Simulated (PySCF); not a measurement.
Molecule: Br3Si(SH) (S[Si](Br)(Br)Br, Br$_{3}$HSSi).

Atom-mapped SMILES (the numbers label the heavy atoms): `[SH:1][Si:2]([Br:3])([Br:4])[Br:5]`. Each H is labelled by its parent atom.

Geometry PBE0-D3(BJ)/def2-SVP throughout; GIAO in PySCF 2.14.0 with density-fitted response routines, gas phase, one conformer, non-relativistic; equivalent atoms averaged; basis pcSseg-2.

Task: How do the absolute shieldings σ depend on the functional? (ppm; last column core-seconds on shared hosts with different chips, so compare them loosely)

Result: 
```
functional                    kind     S1    Si2  Br3/Br4/Br5  H(S1)  core-s
        HF            Hartree–Fock  606.2  340.2       2388.5  29.79      72
       LDA                     LDA  477.1  243.6       1933.2  28.16      82
       PBE                     GGA  502.8  271.0       2014.1  28.90      92
      BLYP                     GGA  476.3  251.0       1988.3  29.27      93
      BP86                     GGA  497.0  267.7       2006.6  28.96      92
      OPBE                     GGA  552.5  314.6       2104.4  28.91      92
       KT2                     GGA  519.7  301.7       2030.0  28.82      91
       KT3                     GGA  534.8  313.3       2081.6  29.20      91
     B97-D                     GGA  507.6  283.2       2035.5  29.24      91
     B3LYP           global hybrid  508.0  265.2       2084.5  29.34      88
      PBE0           global hybrid  540.3  287.9       2133.5  29.06      90
  mPW1PW91           global hybrid  537.2  285.8       2132.3  29.14      90
      WP04           global hybrid  489.7  267.2       2082.0  29.83     100
     B97-2           global hybrid  542.0  295.2       2133.6  29.25      66
 BHandHLYP           global hybrid  547.1  289.7       2208.5  29.46      98
 CAM-B3LYP  range-separated hybrid  528.6  267.2       2138.8  29.33     140
   wB97X-D  range-separated hybrid  545.6  285.5       2165.0  29.33     140
   LC-wPBE  range-separated hybrid  572.9  289.9       2220.6  29.30     140
```

Task: Which nucleus moves most, in ppm?

Result: Br3/Br4/Br5 (bromine bonded to Si): from 1933.2 ppm with LDA to 2388.5 ppm with HF. The smallest spread is 1.66 ppm, at H(S1).

Relativistic effects, spin–orbit coupling among them, are left out; they matter for Br and for the light atoms bonded to it.

Hardware for the timed runs behind this: one thread of Arm Neoverse N1 (where recorded). Some machines were shared with other jobs.
